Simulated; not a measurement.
C2H8GeOSe, SMILES `C[O][GeH]([CH3])[SeH]`, charge 0, multiplicity 1.

Q: Give a relaxed structure at PBE0-D4/def2-TZVP. (Estimate.)

A: The calculation gave: 
```xyz
13

C     1.000   -1.430    0.945
O     1.501   -0.418    0.108
Ge    0.376    0.537   -0.885
C    -0.808    1.577    0.254
Se   -0.900   -0.884   -2.277
H     0.419   -2.174    0.385
H     1.850   -1.937    1.408
H     0.367   -1.029    1.749
H     1.306    1.361   -1.783
H    -1.437    0.915    0.851
H    -0.214    2.201    0.924
H    -1.448    2.212   -0.359
H    -2.013   -0.930   -1.320
```
This is one stationary point; other conformers may exist.

Wall time of a run on this molecule (13 atoms): PBE0-D4/def2-TZVP relaxation, 52 s. It ran on one NVIDIA H100 GPU, with 2 threads of AMD EPYC 7R13. The host and GPU were shared, so the time is rough. The program was a development build.
